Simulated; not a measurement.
# A rate constant, worked out

An elementary step of CH6OSSi, singlet (CH₆OSSi ([CH3][O][SiH2][SH]) → SiH₂S ([SiH2][S]) + CH₄O ([CH3][OH]) (still joined by a long Si–O bond); Si–O, S–H broken or loosened, O–H formed or tightened). The start structure is the reactant molecule, and the electronic barrier above it is 1.556 eV by CCSD(T) at an estimated basis limit (MP2 extrapolated from triple and quadruple zeta, plus CCSD(T) − MP2 in triple zeta). Basis: def2-TZVPP and def2-QZVPP; cores frozen in the correlated methods. Extrapolation: Hartree–Fock as exp(−7.88 √X), correlation as X^−2.97. Harmonic wavenumbers at PBE0-D4/def2-TZVP, in cm⁻¹:

Start: 93, 96, 184, 228, 307, 504, 531, 735, 783, 800, 899, 933, 1151, 1183, 1214, 1479, 1495, 1498, 2222, 2266, 2708, 3021, 3087, 3128.

Saddle: 1104i, 95, 138, 227, 413, 598, 608, 627, 647, 874, 976, 997, 1074, 1187, 1203, 1470, 1489, 1494, 1753, 2208, 2237, 3058, 3145, 3168.

Task: Work out the transition-state-theory rate constant at 300 K from these numbers alone (harmonic vibrations; rotation, path degeneracy and anharmonicity left out), and the Wigner tunnelling factor. Use 1 cm⁻¹ = 1.2398 × 10⁻⁴ eV and k_B = 8.617 × 10⁻⁵ eV/K.

Result: Zero-point energies, half the sums: start 30545/2 cm⁻¹ = 1.8935 eV; saddle, real modes only, 29686/2 cm⁻¹ = 1.8403 eV.
Barrier with zero-point energy: 1.556 + 1.8403 − 1.8935 = 1.5028 eV.
k_BT = 0.02585 eV, so the barrier is 58.13 k_BT.
Vibrational partition functions from the zero-point level, ln q = −Σ ln(1 − exp(−hν/k_BT)): start 3.510, saddle 2.549.
k = (k_BT/h) exp(ln q‡ − ln q) exp(−E0/k_BT), with log₁₀(k_BT/h in s⁻¹) = 12.80: log₁₀ k = 12.80 + (-0.961 − 58.13)/2.3026 = -12.86, so k ≈ 1 × 10^(-13) s⁻¹.
Wigner factor: 1 + (hν‡/k_BT)²/24 = 1 + (5.29)²/24 = 2.17, too large for this simple formula to be trusted. A change of 1 kcal/mol (0.043 eV) in the barrier would change k by a factor of 5.4 at this temperature.

T1 diagnostic: at most 0.013.

Labels in which every atom is bracketed show which atoms are joined, not bond orders.

For scale, one of the runs: CCSD(T)/def2-TZVPP, 230 basis functions (an equivalent command: `dft run in.yaml --threads 4`). Time: 84 s of wall clock on 4 CPU threads; the host was shared. Peak host memory: 3.8 GiB.
